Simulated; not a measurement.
Exchange energies: the exact (Fock) value of the Kohn-Sham orbitals and density-functional approximations, in hartree. Species: Rb [Kr] 5s1; O+ [He] 2s2 2p3; Fr+ [Rn]. Calculated with a radial shooting solver on a logarithmic mesh with Libxc functionals: non-relativistic Kohn-Sham, PBE, spin-polarised, spherical densities, point nucleus. Every spin shell is full or empty, so the densities are truly spherical. Functionals are evaluated on that one density, not self-consistently.

| functional | Rb | O+ | Fr+ |
|---|---|---|---|
| exact | -97.8067 | -7.88514 | -394.255 |
| LDA | -92.452 | -7.0660 | -379.64 |
| PBE | -97.401 | -7.8236 | -392.75 |
| PBEsol | -95.358 | -7.5380 | -387.23 |
| RPBE | -97.643 | -7.9063 | -393.18 |
| WC | -96.870 | -7.7020 | -391.72 |
| AM05 | -92.873 | -7.2111 | -380.35 |
| B86b | -97.863 | -7.8823 | -394.05 |
| revTPSS | -97.005 | -7.8790 | -390.56 |
| r2SCAN | -97.781 | -7.8805 | -393.35 |
| Tao-Mo | -97.143 | -7.9045 | -390.82 |

Time and hardware: 3 timed runs behind this needed 0.15 to 0.44 s of wall time each, on one thread (processor not recorded).
